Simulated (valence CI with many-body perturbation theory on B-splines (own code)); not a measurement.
The numbers below are computed, except where a source is named.
**Basis-set convergence for Md29+**

Level of theory: configuration interaction combined with many-body perturbation theory (CI+MBPT): four valence electrons over a frozen Dirac-Fock core [Xe] 4f14, a basis of 7 s, 7 p, 8 d, 6 f, 4 g, 1 h functions for each j, with the one-electron correlation potential Σ1 (screened to all orders), the two-electron term Σ2, the three-electron term Σ3, Breit, model QED; selected single and double excitations, second order for the rest, scaled by the run's own slope (own B-spline code, finite nucleus).

No measured spectrum was set against this ion. As an estimate, large intervals hold to a few tenths of a per cent, small ones and those within an open d or f shell to about a per cent. Only levels of the ground parity were solved; by the run's estimate the other parity begins above the list, which can be wrong where configurations are misplaced.

The reference run has the lowest level (5d3/2^4) J=0 and an ionisation energy of 886.341 eV. Its largest variational space holds 18200 state functions.

Levels are named by their leading jj configuration (3d3/2^4 stands for four electrons in 3d with j = 3/2), which in mixed levels can hold well under half, so a name can repeat and another be missing. Letters in brackets count levels of one name in rising energy.

Changed runs:
A. basis 6 s, 6 p, 5 d, 5 f, 1 g
B. basis 5 s, 5 p, 4 d, 4 f

Excitation energies of the reference run in cm⁻¹, and shifts in cm⁻¹:

| Level | Reference | A | B |
| --- | --- | --- | --- |
| (5d3/2^3 5d5/2) J=1 | 143043 | -250 | -534 |
| (5d3/2^3 5d5/2) J=4 | 171202 | -38 | +393 |
| (5d3/2^3 5d5/2) J=2 | 175353 | -124 | +395 |
| (5d3/2^3 5d5/2) J=3 | 182254 | -96 | +579 |
| (5d3/2^2 5d5/2^2) J=0 [a] | 305835 | -275 | -599 |
| (5d3/2^2 5d5/2^2) J=2 [a] | 306178 | -283 | -182 |
| (5d3/2^2 5d5/2^2) J=4 [a] | 313745 | -258 | -177 |
| (5d3/2^2 5d5/2^2) J=3 [a] | 315800 | -299 | -116 |
| (5d3/2^2 5d5/2^2) J=5 | 326463 | -163 | +382 |
| (5d3/2^2 5d5/2^2) J=1 | 334351 | -165 | +529 |
| (5d3/2^2 5d5/2^2) J=6 | 334852 | -80 | +691 |
| (5d3/2^2 5d5/2^2) J=3 [b] | 341676 | -106 | +893 |
| Ionisation energy (eV) | 886.341 | -0.071 | -0.153 |

Time and hardware: 3 timed runs behind this took 44 to 72 s of wall time each, on one thread of Arm Neoverse V2. The hosts were shared with other jobs, which can slow a run.
